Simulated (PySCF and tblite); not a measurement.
Results of a calculation; reference values are marked as such.
System: C₅H₇BClF, numbered as in [CH3:1]/[CH:2]=[CH:3]\[CH:4]=[C:5](/[F:6])[BH:7][Cl:8].

Motion: rotation about the C3–C4 bond (torsion C2–C3–C4–C5 from -180° to -43°, rising). GFN2-xTB gives an electronic barrier of 6.2 kcal/mol and a reaction energy of 3.4 kcal/mol.

PBE0/pcSseg-1 + D3(BJ) on GFN2-xTB geometries gives 8.3 kcal/mol and k(298 K) = 1.1×10⁷ s⁻¹.

What does BP86/pcSseg-1 + D3(BJ) give on GFN2-xTB geometries?

A barrier of 9.2 kcal/mol, 0.9 above the first DFT barrier (from unrounded values), a reaction energy of 4.2 kcal/mol and, with GFN2-xTB thermal terms, ΔG‡(298 K) = 9.2 kcal/mol and k = 2.4×10⁶ s⁻¹ (2 equivalent paths).

Programs: tblite and PySCF.

Run time: the calculation behind this (15 atoms in its input) took 7.2 min on one thread of Intel Xeon at 2.5 GHz, with a peak memory of 0.84 GiB. The host was shared, so the time is rough.
